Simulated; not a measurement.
Results of a calculation; reference values are marked as such.
Rh3+, 42 electrons, occupied as [Ar] 3d10 4s2 4p5.75 4d6 4f0.25 (fractional occupations, a model configuration). Level of theory: Dirac Kohn-Sham, LDA (Slater exchange, VWN5 correlation), spin-unpolarised, spherical densities, point nucleus; open shells fill j = l - 1/2 first (a radial shooting solver on a logarithmic mesh with Libxc functionals).

Spin-orbit splittings of the eigenvalues, e(l+1/2) - e(l-1/2), with zeta = 2 splitting/(2l+1) and mean radii in bohr:

[
 {"shell": "2p", "occ.": "6", "splitting (eV)": "144.4", "zeta (eV)": "96.26", "<r> j=l-1/2": "0.1204", "<r> j=l+1/2": "0.1252"},
 {"shell": "3p", "occ.": "6", "splitting (eV)": "24.86", "zeta (eV)": "16.58", "<r> j=l-1/2": "0.3834", "<r> j=l+1/2": "0.3943"},
 {"shell": "3d", "occ.": "10", "splitting (eV)": "4.911", "zeta (eV)": "1.964", "<r> j=l-1/2": "0.3684", "<r> j=l+1/2": "0.3719"},
 {"shell": "4p", "occ.": "5.75", "splitting (eV)": "4.108", "zeta (eV)": "2.739", "<r> j=l-1/2": "1.040", "<r> j=l+1/2": "1.069"},
 {"shell": "4d", "occ.": "6", "splitting (eV)": "0.5088", "zeta (eV)": "0.2035", "<r> j=l-1/2": "1.346", "<r> j=l+1/2": "1.359"},
 {"shell": "4f", "occ.": "0.25", "splitting (eV)": "0.002192", "zeta (eV)": "0.0006262", "<r> j=l-1/2": "4.015", "<r> j=l+1/2": "4.017"},
 {"shell": "5p", "occ.": "0", "splitting (eV)": "0.5809", "zeta (eV)": "0.3873", "<r> j=l-1/2": "2.772", "<r> j=l+1/2": "2.835"},
 {"shell": "5d", "occ.": "0", "splitting (eV)": "0.06810", "zeta (eV)": "0.02724", "<r> j=l-1/2": "3.945", "<r> j=l+1/2": "3.966"},
 {"shell": "5f", "occ.": "0", "splitting (eV)": "0.001759", "zeta (eV)": "0.0005024", "<r> j=l-1/2": "7.378", "<r> j=l+1/2": "7.381"}
]

Time and hardware: the calculation behind this took 0.19 s on one thread (processor not recorded).
